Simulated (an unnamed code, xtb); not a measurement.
One start, two levels: W(O)2(OH)2, start shape: square pyramidal with the centre at the apex.

```xyz
7

W      0.5869     0.1409     0.7248
O      1.8244    -0.5930    -0.1714
O      0.4466    -1.4586     1.2683
O     -1.2616    -0.0842     0.6241
H     -2.1666    -0.2195     0.3110
O      0.2544     0.8676    -0.9588
H      0.3159     1.3469    -1.7979
```
Charge 0, spin multiplicity 3.

With GFN2-xTB (xtb 6.7.1) the first stationary point (minimum) lies 1.83 eV below the start; the intended bonds are there, in a shape that is four-coordinate with largest angles of 166° and 165°; point group C1 (close to C2).

**Question.** What does PBE-D3(BJ)/def2-TZVP with def2 ECPs, unrestricted (unnamed code) give from the same start?

**Answer.** The same connectivity: the first stationary point (minimum) lies 2.89 eV below the start; the intended bonds are there, in a shape that is four-coordinate with largest angles of 136° and 136°; point group C2.
Bonds (Å): W1–O2 1.803, W1–O3 1.803, W1–O4 1.907, W1–O6 1.907, O4–H5 0.970, O6–H7 0.970; angles (°): O2–W1–O3 87.9, O2–W1–O4 136.4, O2–W1–O6 102.3, O3–W1–O4 102.3, O3–W1–O6 136.4, O4–W1–O6 98.8, W1–O4–H5 127.4, W1–O6–H7 127.4. Spin–orbit coupling is left out, which matters for heavy atoms. The multiplicity was held at 3; other spin states were not compared, and one may lie lower.
GFN2-xTB: This xTB method has no spin polarisation; the multiplicity only sets the occupations.
PBE-D3(BJ): <S²> = 2.01. Bonds are judged by distance (1.2 times the sum of covalent radii, 1.32 for bridging hydrogen, 1.5 where pieces are held stiffly; atoms across a flat four-ring of two O, N, S or halogen bridges, and doubly bridged s-block atoms, are not joined).
